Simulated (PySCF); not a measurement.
## Mayer bond orders and bond lengths

C8H10S.
Numbering: `[CH2:1]=[CH:2][CH2:3][C:4](=[S:5])[C:6]1=[CH:7][CH2:8][CH2:9]1` (hydrogens: H10, H11 on C1; H12 on C2; H13, H14 on C3; H15 on C7; H16, H17 on C8; H18, H19 on C9)

Structure used (GFN2-xTB), in Å, numbered top down from 1:
```xyz
19
C8H10S angstrom
C      3.3049   -0.1292    0.5888
C      2.1069    0.2486    0.1869
C      1.3279   -0.4519   -0.8903
C      0.0921   -1.0538   -0.2833
S     -0.0055   -2.6637    0.0160
C     -0.9818   -0.1848    0.0608
C     -1.2467    1.1316   -0.1003
C     -2.5764    1.0573    0.5813
C     -2.2895   -0.4540    0.7653
H      3.8114   -0.9725    0.1493
H      3.8319    0.3916    1.3697
H      1.6054    1.0893    0.6475
H      1.0387    0.2707   -1.6585
H      1.9373   -1.2380   -1.3367
H     -0.7291    1.9556   -0.5589
H     -2.6514    1.6281    1.5061
H     -3.4319    1.2949   -0.0500
H     -2.1917   -0.7879    1.7954
H     -2.9623   -1.1225    0.2340
```

Bond orders from the PBE0/pcSseg-1 density (PySCF). One conformer (not necessarily the lowest) at the GFN2-xTB geometry, without solvent, vibrations or thermal averaging.

Problem. Where do the orders between heavy atoms depart from those drawn in the SMILES?

Solution. The largest departure is 0.366, at C6–C7 (drawn double, 1.634). Drawn double or triple, more than 0.30 short of the drawn order: C6–C7 (1.634).

Problem. Give the Mayer order of every bond between heavy atoms, beside its length.

Solution. 
```tsv
bond	drawn as	length (Å)	Mayer order
C1–C2	double	1.319	1.996
C2–C3	single	1.503	1.009
C3–C4	single	1.503	1.036
C4–S5	double	1.640	1.865
C4–C6	single	1.424	0.980
C6–C7	double	1.352	1.634
C7–C8	single	1.496	1.053
C8–C9	single	1.549	1.046
C9–C6	single	1.510	1.082
```

By pair of heavy elements: C–C: lowest C4–C6 (0.980, 1.424 Å), highest C1–C2 (1.996, 1.319 Å); in 9 of the 28 pairs the longer bond (by over 0.003 Å) has the higher order (by 0.02 or more).

Problem. And the bonds to hydrogen?

Solution. C–H: 0.92 to 1.02 (10 bonds).

Problem. Sum the orders of all bonds at each heavy atom with more than one neighbour and set the sums beside the valence in the SMILES.

Solution. C1 3.902 (drawn 4), C2 3.953 (drawn 4), C3 3.910 (drawn 4), C4 3.881 (drawn 4), C6 3.696 (drawn 4), C7 3.709 (drawn 4), C8 3.947 (drawn 4), C9 3.998 (drawn 4). Orders between atoms that aren't bonded are not in these sums.

The Mayer order sums products of elements of PS (density times overlap matrix) between the two atoms' basis functions, so it depends on the basis set.

The run behind these numbers computed NMR shieldings as well. Hardware: one thread, Arm Neoverse V2 (aarch64) (shared host). Cost: 44 s of wall time (grids of density and orbitals included), 0.94 GiB resident at most.
